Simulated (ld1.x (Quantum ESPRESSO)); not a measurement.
## Cutoff test, americium, TM

Am, norm-conserving Troullier–Martins (Kleinman–Bylander form), made with ld1.x (Quantum ESPRESSO) 7.5 (PBEsol, scalar-relativistic). Core [Xe] 4f14 5d10, reference 5f7 6s2 6p6 6d0 7s0.5 7p0 (charge +1.5). Waves: 6p (bound): rc 1.85 bohr; 6d (bound, empty): rc 2.90 bohr; 5f (bound): rc 1.70 bohr; 6s (bound): rc 2.15 bohr. Local part: the s channel. Core correction: none.

Occupied shells without a wave of their own: 7s. They enter only through the test configuration that unscreens the potential.

The pseudo-atom Hamiltonian at the reference potential is diagonalised in spherical Bessel functions j_l(qr) that vanish at 20 bohr, with q² up to the cutoff. All-electron valence levels (Ry): 6p -2.4096, 7p -0.5358, 6d -0.7233, 5f -0.9078, 6s -4.4684, 7s -0.8663.

Q: How do the lowest levels (Ry) of each channel move with the cutoff, and are there ghosts?

A:

```
cutoff (Ry)     p #1     p #2     p #3     d #1     f #1     f #2     s #1     s #2  Σ f·Δε (mRy)
          8  -2.3279  -0.5322  -0.2221  -0.7145  -0.1928  -0.0852  -4.3627  -0.9777        5713.8
         18  -2.3749  -0.5383  -0.2244  -0.7233  -0.2020  -0.0960  -4.4615  -0.9872        5165.0
         35  -2.4065  -0.5428  -0.2259  -0.7233  -0.2274  -0.1213  -4.4670  -0.9917        4784.4
         60  -2.4095  -0.5431  -0.2260  -0.7233  -0.6910  -0.1769  -4.4683  -0.9923        1518.4
        100  -2.4096  -0.5432  -0.2260  -0.7233  -0.9065  -0.1801  -4.4684  -0.9924           9.2
        160  -2.4096  -0.5432  -0.2260  -0.7233  -0.9077  -0.1801  -4.4684  -0.9924           0.6
        400  -2.4096  -0.5432  -0.2260  -0.7233  -0.9078  -0.1801  -4.4684  -0.9924           0.0
```

Result: no extra level below or beside the all-electron valence levels (p, d, f, s tested); 10 mRy is reached at 100 Ry and 1 mRy at 120 Ry.

The potential misses its own reference levels by up to 1.7 eV, so it is not fit for use. Its largest configuration-test error is +2888 meV.

Time and hardware: the calculation behind this took 7.3 s of wall time on one thread (processor not recorded).
